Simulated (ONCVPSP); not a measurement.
**Plane-wave convergence, ONCV potential for U (Z = 92)**

* Element: U (Z = 92)
* Generator: ONCVPSP 4.0.1
* Type: optimised norm-conserving Vanderbilt (ONCV)
* Functional: PBE
* Relativity: scalar-relativistic
* Frozen core: [Xe] 4f14
* Valence charge: 24
* Reference configuration: 5d10 5f3 6s2 6p6 6d1 7s2
* Partial waves: 6s+7s: rc 2.40 bohr, ncon 3, nbas 7, qcut 4.6 1/bohr, 2 projectors; 6p: rc 2.05 bohr, ncon 5, nbas 8, qcut 4.1 1/bohr, 2 projectors, debl 2 Ha; 5d+6d: rc 1.20 bohr, ncon 5, nbas 10, qcut 14 1/bohr, 2 projectors; 5f: rc 1.80 bohr, ncon 4, nbas 8, qcut 9.5 1/bohr, 2 projectors, debl 1 Ha
* Local potential: polynomial inside 1.15 bohr (lpopt 5, dvloc0 0 Ha)
* Core correction: Teter function, fcfact 2.25, rcfact 1.8

Task: For each optimised wave give the share of its norm inside rc, the residual kinetic energy above qcut (Ha) and the cutoffs (Ha) for errors of 10, 1, 0.1 and 0.01 mHa per electron.

Result:

```tsv
wave	norm inside rc	residual KE	10 mHa	1 mHa	0.1 mHa	0.01 mHa
6s	0.961	1.0e-05	4.9	7.4	9.0	11.8
7s	0.081	1.5e-05	2.7	7.2	9.1	12.3
6p	0.690	1.2e-02	8.9	36.7	45.5	50.8
p projector 2	0.083	9.0e-03	8.1	18.9	37.9	48.5
5d	0.855	1.3e-06	34.4	63.4	78.4	88.7
6d	0.028	1.4e-07	27.0	35.4	64.3	79.9
5f	0.741	2.4e-06	29.8	35.4	39.5	43.1
f projector 2	0.129	3.4e-06	28.4	34.9	39.7	43.5
```

The occupied waves need 63 Ha and 78 Ha for 1 and 0.1 mHa. Note: ghosts flagged at negative energy: s at -205.0 eV, p at -25.9 eV; no localised positive-energy state flagged. A true bound ghost makes a file unfit for plane-wave use. 2 of 4 tests not solved or not reliable.

Run time: the ONCVPSP run behind this took 7.3 s of wall time on one thread (processor not recorded).
